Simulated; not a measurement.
# Worked example: the enthalpy of C3H7I + C4H11N → C3H9N + C4H9I

Species: C3H7I `CC(C)I`, singlet; C4H11N (tert-butylamine) `CC(C)(C)N`, singlet; C3H9N (isopropylamine) `CC(C)N`, singlet; C4H9I (tert-butyl iodide) `CC(C)(C)I`, singlet. The partners trade I for NH2; both sit on C, so the bond types are kept.

Shapes, held fixed at every level: PBE0-D4/def2-TZVP. Flexible molecules stand in one conformer, not always the lowest. Programs: an electronic-structure code. The zero-point and thermal terms to 298 K, harmonic and unscaled (PBE0-D4/def2-TZVP), stand in the table.

At HF/def2-TZVPP; 1 Eh = 2625.50 kJ/mol:

```
species  energy (Eh)  H(298 K) − E (kJ/mol)  tabulated ΔfH (kJ/mol)
  C3H7I  -414.388694                  263.1                   -40.3
 C4H11N  -212.410313                  410.4                  -121.0
  C3H9N  -173.360739                  334.6                   -83.7
  C4H9I  -453.436770                  339.4                   -72.1
```

Q: Work out the reaction enthalpy at 298 K from the calculation and from the table of heats.

A: 
1. Electronic: (-173.360739) + (-453.436770) − [(-414.388694) + (-212.410313)] = 0.001498 Eh = +3.9 kJ/mol.
2. Zero-point and thermal: (334.6) + (339.4) − [(263.1) + (410.4)] = +0.5 kJ/mol.
3. Computed ΔH = +4.4 kJ/mol.
4. From the heats of formation (CRC Handbook of Chemistry and Physics): (-83.7) + (-72.1) − [(-40.3) + (-121.0)] = +5.5 kJ/mol.
5. Computed less tabulated: -1.1 kJ/mol. Tabulated heats carry uncertainties of their own.

For atoms past krypton def2 sets carry core potentials with scalar relativity.

Time and hardware: 8 timed runs behind this (inputs of 11 to 16 atoms) needed 6.5 s to 10 min of wall time each (median 2.1 min), on 2 to 4 threads of AMD EPYC 7R13 or Arm Neoverse V2 (where recorded), plus one NVIDIA H100 GPU for 2 of the runs. Some hosts and some GPUs were shared, and the program was a development build.
